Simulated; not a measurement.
Gas-phase electronic energies from the program, PBE0-D4/def2-TZVP geometries. CCSD(T)/CBS is the MP2 limit (def2-TZVPP, def2-QZVPP) plus CCSD(T) − MP2 in def2-TZVPP, frozen cores. DFT in def2-TZVPP. B3LYP here is the variant with VWN-RPA as its local correlation; programs differ in this. For Ti outer-core shells are correlated without core-valence functions, which leaves a few kJ/mol of doubt a bond. Scalar relativity is left out up to krypton. Each species was taken in one conformer, which may not be the lowest. Close contacts that the SMILES don't draw, and that count in the energies: S···B 2.08 Å in `B[Si](C)(C)S`.

Reaction (substitution at a C–Si bond): `B[Si](C)(C)S` + `[OH][Ti]([F])([SH])[Cl]` → `C[O][Ti]([F])([SH])[Cl]` + `B[SiH](C)S`

CCSD(T)/CBS gives +23.6 kcal/mol.

Another level gave +20.4 kcal/mol. Which?
A. ωB97X-V/def2-TZVPP
B. B3LYP/def2-TZVPP
C. PBE0/def2-TZVPP
D. PBE-D4/def2-TZVPP

B. B3LYP 20.4, ωB97X-V 22.7, PBE0 26.9, PBE-D4 29.6 kcal/mol.

Largest T1 diagnostic among the species: 0.025, so the coupled-cluster value is less sure than usual.

The D4 term adds +1.6 kcal/mol with B3LYP and +0.8 kcal/mol with PBE0; it sums over pairs of atoms, weighted by their polarisabilities, and B3LYP, whose exchange is more repulsive, gets the larger term. From PBE to PBE0 (25 % exact exchange), in def2-TZVPP and without D4, ΔE moves by −1.7 kcal/mol. In def2-TZVPP, CCSD(T) changes the Hartree–Fock value by +15.5 kcal/mol (the triples alone add +2.0 kcal/mol) and MP2 changes it by +18.7 kcal/mol.

CCSD(T)/CBS has its own doubt, a few kJ/mol and more with outer-core shells, so smaller differences from it don't rank the levels.

Wall times of runs on species here (7 to 14 atoms): PBE-D4/def2-TZVPP single point (4 runs), 3.4 to 7 s each on 2 to 4 threads, plus one NVIDIA H100 GPU for one of the runs; CCSD(T)/def2-TZVPP single point (4 runs), 6.5 s to 16 min each on 2 to 4 threads, plus one NVIDIA H100 GPU for 2 of the runs. They ran on various AMD EPYC and Arm Neoverse processors. The hosts and some GPUs were shared with other jobs. The program was a development build.
